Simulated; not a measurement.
The numbers below are computed, except where a source is named.
Ionisation ladder of uranium, from U22+ to U43+. Each ion is in the ground configuration listed by NIST, and IE = E(next ion) - E(this ion). Code: a radial shooting solver on a logarithmic mesh with Libxc functionals. Model: Dirac Kohn-Sham, PBE, spin-unpolarised, spherical densities, point nucleus; open shells are shared between the two j in proportion to 2j + 1.

[
 {"species": "U22+", "configuration": "[Xe] 4f14 5d2", "E (hartree)": "-27907.1494", "IE, Delta-SCF (eV)": "550.48", "<r> HOMO (bohr)": "0.778", "IE, NIST (eV)": "557", "kind": "theory", "error (eV)": "-6.5"},
 {"species": "U23+", "configuration": "[Xe] 4f14 5d1", "E (hartree)": "-27886.9198", "IE, Delta-SCF (eV)": "580.10", "<r> HOMO (bohr)": "0.770", "IE, NIST (eV)": "585", "kind": "theory", "error (eV)": "-4.9"},
 {"species": "U24+", "configuration": "[Xe] 4f14", "E (hartree)": "-27865.6014", "IE, Delta-SCF (eV)": "741.62", "<r> HOMO (bohr)": "0.707", "IE, NIST (eV)": "730", "kind": "theory", "error (eV)": "+11.6"},
 {"species": "U25+", "configuration": "[Kr] 4d10 4f14 5s2 5p5", "E (hartree)": "-27838.3473", "IE, Delta-SCF (eV)": "774.73", "<r> HOMO (bohr)": "0.702", "IE, NIST (eV)": "770", "kind": "theory", "error (eV)": "+4.7"},
 {"species": "U26+", "configuration": "[Kr] 4d10 4f14 5s2 5p4", "E (hartree)": "-27809.8767", "IE, Delta-SCF (eV)": "808.10", "<r> HOMO (bohr)": "0.697", "IE, NIST (eV)": "800", "kind": "theory", "error (eV)": "+8.1"},
 {"species": "U27+", "configuration": "[Kr] 4d10 4f14 5s2 5p3", "E (hartree)": "-27780.1796", "IE, Delta-SCF (eV)": "841.72", "<r> HOMO (bohr)": "0.691", "IE, NIST (eV)": "840", "kind": "theory", "error (eV)": "+1.7"},
 {"species": "U28+", "configuration": "[Kr] 4d10 4f14 5s2 5p2", "E (hartree)": "-27749.2469", "IE, Delta-SCF (eV)": "875.59", "<r> HOMO (bohr)": "0.686", "IE, NIST (eV)": "930", "kind": "theory", "error (eV)": "-54.4"},
 {"species": "U29+", "configuration": "[Kr] 4d10 4f14 5s2 5p1", "E (hartree)": "-27717.0694", "IE, Delta-SCF (eV)": "909.73", "<r> HOMO (bohr)": "0.681", "IE, NIST (eV)": "970", "kind": "theory", "error (eV)": "-60.3"},
 {"species": "U30+", "configuration": "[Kr] 4d10 4f14 5s2", "E (hartree)": "-27683.6374", "IE, Delta-SCF (eV)": "1062.4", "<r> HOMO (bohr)": "0.612", "IE, NIST (eV)": "1070", "kind": "theory", "error (eV)": "-7.6"},
 {"species": "U31+", "configuration": "[Kr] 4d10 4f14 5s1", "E (hartree)": "-27644.5943", "IE, Delta-SCF (eV)": "1099.8", "<r> HOMO (bohr)": "0.609", "IE, NIST (eV)": "1110", "kind": "theory", "error (eV)": "-10.2"},
 {"species": "U32+", "configuration": "[Kr] 4d10 4f14", "E (hartree)": "-27604.1781", "IE, Delta-SCF (eV)": "1295.4", "<r> HOMO (bohr)": "0.341", "IE, NIST (eV)": "1210", "kind": "theory", "error (eV)": "+85.4"},
 {"species": "U33+", "configuration": "[Kr] 4d10 4f13", "E (hartree)": "-27556.5730", "IE, Delta-SCF (eV)": "1359.2", "<r> HOMO (bohr)": "0.337", "IE, NIST (eV)": "1290", "kind": "theory", "error (eV)": "+69.2"},
 {"species": "U34+", "configuration": "[Kr] 4d10 4f12", "E (hartree)": "-27506.6221", "IE, Delta-SCF (eV)": "1424.2", "<r> HOMO (bohr)": "0.333", "IE, NIST (eV)": "1370", "kind": "theory", "error (eV)": "+54.2"},
 {"species": "U35+", "configuration": "[Kr] 4d10 4f11", "E (hartree)": "-27454.2847", "IE, Delta-SCF (eV)": "1490.2", "<r> HOMO (bohr)": "0.330", "IE, NIST (eV)": "1440", "kind": "theory", "error (eV)": "+50.2"},
 {"species": "U36+", "configuration": "[Kr] 4d10 4f10", "E (hartree)": "-27399.5207", "IE, Delta-SCF (eV)": "1557.3", "<r> HOMO (bohr)": "0.326", "IE, NIST (eV)": "1520", "kind": "theory", "error (eV)": "+37.3"},
 {"species": "U37+", "configuration": "[Kr] 4d10 4f9", "E (hartree)": "-27342.2904", "IE, Delta-SCF (eV)": "1625.5", "<r> HOMO (bohr)": "0.323", "IE, NIST (eV)": "1590", "kind": "theory", "error (eV)": "+35.5"},
 {"species": "U38+", "configuration": "[Kr] 4d10 4f8", "E (hartree)": "-27282.5544", "IE, Delta-SCF (eV)": "1694.7", "<r> HOMO (bohr)": "0.319", "IE, NIST (eV)": "1670", "kind": "theory", "error (eV)": "+24.7"},
 {"species": "U39+", "configuration": "[Kr] 4d10 4f7", "E (hartree)": "-27220.2738", "IE, Delta-SCF (eV)": "1765.0", "<r> HOMO (bohr)": "0.316", "IE, NIST (eV)": "1750", "kind": "theory", "error (eV)": "+15.0"},
 {"species": "U40+", "configuration": "[Kr] 4d10 4f6", "E (hartree)": "-27155.4098", "IE, Delta-SCF (eV)": "1836.4", "<r> HOMO (bohr)": "0.313", "IE, NIST (eV)": "1830", "kind": "theory", "error (eV)": "+6.4"},
 {"species": "U41+", "configuration": "[Kr] 4d10 4f5", "E (hartree)": "-27087.9243", "IE, Delta-SCF (eV)": "1908.7", "<r> HOMO (bohr)": "0.310", "IE, NIST (eV)": "1910", "kind": "theory", "error (eV)": "-1.3"},
 {"species": "U42+", "configuration": "[Kr] 4d10 4f4", "E (hartree)": "-27017.7795", "IE, Delta-SCF (eV)": "1982.1", "<r> HOMO (bohr)": "0.307", "IE, NIST (eV)": "1990", "kind": "theory", "error (eV)": "-7.9"},
 {"species": "U43+", "configuration": "[Kr] 4d10 4f3", "E (hartree)": "-26944.9376", "IE, Delta-SCF (eV)": "2056.5", "<r> HOMO (bohr)": "0.304", "IE, NIST (eV)": "2070", "kind": "theory", "error (eV)": "-13.5"}
]

Reference values: NIST Atomic Spectra Database (exp. = measured, semi-emp. = semi-empirical, theory = theoretical value adopted there). The ionisation energy per charge of the ion left behind rises most, in proportion, at U24+ ([Xe] 4f14), from 24.171 to 29.665 eV. Spin polarisation and multiplet splitting are left out, so open shells lie too high by an amount that depends on their filling. Sharing an open shell by 2j + 1 raises it above the true ground level by a part of the spin-orbit splitting, which enters the differences from NIST.

Beside tabulated values, note that spin-unpolarised runs miss the spin-polarisation part of the exchange energy of open shells.

Time and hardware: 23 timed runs behind this took 0.12 to 0.16 s of wall time each (median 0.13 s), on one thread (processor not recorded).
